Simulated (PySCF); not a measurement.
# Si3GeH11NO

Si3GeH11NO is a small molecule, neutral, singlet. The structure, one conformer, was relaxed in the gas phase by PBE0-D3(BJ)/def2-SVP. No frequency run checks that it is a minimum.

SMILES: [OH][Ge]([SiH3])([SiH3])[NH][SiH3]

Coordinates in Å:
```
Ge1     0.324   -0.409   -0.502
Si2     2.683   -0.111   -0.656
Si3    -0.446   -1.671    1.381
N4     -0.482    1.250   -0.512
Si5    -1.856    1.817    0.384
O6     -0.070   -1.284   -2.022
H7      3.368   -1.411   -0.922
H8      3.191    0.459    0.630
H9      2.991    0.849   -1.760
H10     0.318   -2.956    1.391
H11    -1.904   -1.982    1.269
H12    -0.190   -0.939    2.659
H13    -0.101    1.879   -1.215
H14    -1.592    3.145    1.020
H15    -3.098    1.963   -0.443
H16    -2.127    0.807    1.452
H17    -1.020   -1.407   -2.134
```

Shieldings: GIAO PBE0/pcSseg-1. Shifts are against computed references at the same level: H TMS (σ 31.27 ppm), Si TMS (σ 352.0 ppm). Core levels by delta-SCF with SCAN, pcX-2 on the ionised atom and pcseg-1 elsewhere, spin-free X2C (2p3/2 is the spin-free 2p value less a third of a first-order spin-orbit splitting); from the vacuum level, for chosen atoms.

**Question.** Give the shieldings and core levels atom by atom.

**Answer.** 
```json
{"atoms": "Ge1", "bonded to": "1 N + 1 O + 2 Si", "σ (ppm)": "1268.9", "δ (ppm)": "-", "core level (eV)": "-"}
{"atoms": "Si2", "bonded to": "1 Ge + 3 H", "σ (ppm)": "450.7", "δ (ppm)": "-98.8", "core level (eV)": "2p3/2 106.47"}
{"atoms": "Si3", "bonded to": "1 Ge + 3 H", "σ (ppm)": "453.8", "δ (ppm)": "-101.8", "core level (eV)": "2p3/2 106.52"}
{"atoms": "N4", "bonded to": "1 Ge + 1 Si + 1 H", "σ (ppm)": "229.1", "δ (ppm)": "-", "core level (eV)": "1s 403.84"}
{"atoms": "Si5", "bonded to": "1 N + 3 H", "σ (ppm)": "402.6", "δ (ppm)": "-50.6", "core level (eV)": "2p3/2 106.87"}
{"atoms": "O6", "bonded to": "1 Ge + 1 H", "σ (ppm)": "269.6", "δ (ppm)": "-", "core level (eV)": "1s 537.39"}
{"atoms": "H7 H8 H9", "bonded to": "1 Si", "σ (ppm)": "27.66", "δ (ppm)": "3.61", "core level (eV)": "-"}
{"atoms": "H10 H11 H12", "bonded to": "1 Si", "σ (ppm)": "27.55", "δ (ppm)": "3.72", "core level (eV)": "-"}
{"atoms": "H13", "bonded to": "1 N", "σ (ppm)": "30.91", "δ (ppm)": "0.36", "core level (eV)": "-"}
{"atoms": "H14 H15 H16", "bonded to": "1 Si", "σ (ppm)": "26.53", "δ (ppm)": "4.73", "core level (eV)": "-"}
{"atoms": "H17", "bonded to": "1 O", "σ (ppm)": "30.77", "δ (ppm)": "0.49", "core level (eV)": "-"}
```

Values are those of this one static structure, with the three H of a rotating XH3 group averaged; atoms that internal rotation interchanges would show their mean in an NMR spectrum.

**Question.** Which of Si2, Si3, Si5 holds its core electrons tightest, and by how much against the loosest?

**Answer.** Si5 (bonded to 1 N + 3 H), by 0.40 eV over Si2 (bonded to 1 Ge + 3 H).

**Question.** By CAM-B3LYP/def2-SVPD (TDDFT singlets, Tamm-Dancoff triplets, ionisation by delta-SCF), where does absorption start, and what does vertical ionisation take?

**Answer.** The lowest singlet lies at 5.89 eV (f 0.018), the strongest of the first 6 at 6.96 eV (f 0.323), the lowest triplet at 5.38 eV; vertical ionisation takes 9.16 eV.

Shieldings and excitations lack spin-orbit coupling, which matters at and next to atoms heavier than Zn.

Cost: 3 timed runs behind this (inputs of 17 atoms) took 36 s to 2.4 min of wall time each, on one thread of Intel Xeon 6975P-C. For example: PBE0/pcSseg-1 NMR shielding, 36 s; TDDFT CAM-B3LYP/def2-SVPD, 2.4 min. This isn't a like-for-like benchmark. The hosts were shared with other jobs, which can slow a run.
